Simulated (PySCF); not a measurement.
Isomers of C4H11NSi. Level of theory: TDDFT wB97X-D/def2-SVPD, vertical, gas phase, core orbitals frozen in the response (PySCF). Geometries: PBE0-D3(BJ)/def2-SVP; one conformer of each isolated species. Triplets are in the Tamm–Dancoff approximation.

Task: Rank by computed lowest singlet excitation energy, lowest first.
A. `C[Si@H]1CCCN1`
B. `N([SiH3])(CC=C)C`
C. `C[C@H]1CC[SiH2]N1`
D. `N[SiH2]C1CCC1`

Result: B (5.84 eV), C (6.08 eV), A (6.20 eV), D (6.53 eV).

| SMILES | S1 (eV) | first f ≥ 0.01 (nm) | HOMO (eV) | LUMO (eV) | gap (eV) | T1 (eV) | S1 mainly |
| --- | --- | --- | --- | --- | --- | --- | --- |
| C=CCN(C)[SiH3] | 5.84 | 182 | -8.31 | 1.97 | 10.28 | 4.50 | H→L (92%) |
| C[C@H]1CC[SiH2]N1 | 6.08 | 166 | -8.40 | 2.20 | 10.60 | 5.86 | H→L (78%) |
| C[Si@H]1CCCN1 | 6.20 | 183 | -8.30 | 2.30 | 10.59 | 6.02 | H→L (66%) |
| N[SiH2]C1CCC1 | 6.53 | 190 | -9.14 | 2.06 | 11.19 | 6.27 | H→L (87%) |

H and L stand for HOMO and LUMO.

Run times: 4 timed runs behind this (TDDFT wB97X-D/def2-SVPD; inputs of 17 atoms) took 69 s to 2.5 min of wall time each, on one thread (processor not recorded).
